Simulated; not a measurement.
Isolated molecules relaxed with PBE0-D4/def2-TZVP; ΔE leaves out vibrations. CCSD(T)/CBS adds triple-zeta CCSD(T) − MP2 to the extrapolated MP2 energy (def2 sets, frozen cores). def2 core potentials past Kr. For Te outer-core shells are correlated without core-valence functions, which leaves a few kJ/mol of doubt a bond. One conformer a species, not always the lowest.

Reaction (ligand exchange at the Si–O bond): `O[SiH2]O[SiH2]F` + H₂Te → `F[SiH2][TeH]` + `O[SiH2]O`

| species | CCSD(T)/CBS(def2) energy (Eh) |
| --- | --- |
| `O[SiH2]O[SiH2]F` | -831.52000 |
| H₂Te | -268.91024 |
| `F[SiH2][TeH]` | -658.47489 |
| `O[SiH2]O` | -441.92975 |

**Question.** Work out ΔE.

**Answer.** ΔE = (-658.47489) + (-441.92975) − (-831.52000) − (-268.91024) = 0.02560 Eh = +67.2 kJ/mol.

**Question.** What do rigid-rotor, harmonic-oscillator terms from PBE0-D4/def2-TZVP frequencies (298.15 K, 1 bar) make of the CCSD(T)/CBS value? (An estimate is asked.)

**Answer.** Computed: ΔZPE = +9.6 kJ/mol, ΔH = +74.7 kJ/mol, ΔS = -13 J/(mol·K), ΔG = +78.7 kJ/mol. Modes under 50 cm⁻¹ make the entropy rough.

Largest T1 diagnostic among the species: 0.012.

From PBE to PBE0 (25 % exact exchange), in def2-TZVPP and without D4, ΔE moves by +7.3 kJ/mol. Leaving LDA and LC-ωPBE aside and taking each functional with its dispersion term where it has one, the values, not all of them listed here, spread over 30.5 kJ/mol, from PBE-D4 to BHLYP-D4. LDA lies +5.8 kJ/mol from PBE without D4. At CCSD(T), def2-SVP lies +7.6 kJ/mol from the extrapolated value and def2-TZVPP +6.8 kJ/mol.

Wall-clock times of runs on species here (3 to 10 atoms): CCSD(T)/def2-SVP single point (4 runs), 0.25 to 4.3 s each; LC-wPBE/def2-TZVPP single point (2 runs), 0.95 to 1.8 s each; PBE0-D4/def2-TZVP relaxation (4 runs), 1.4 to 52 s each; PBE0-D4/def2-TZVP vibrational analysis (4 runs), 1.5 s to 2 min each. They ran on 2 to 4 threads of Arm Neoverse V1 or Arm Neoverse V2 (where recorded). Some hosts were shared with other jobs. The program was a development build.
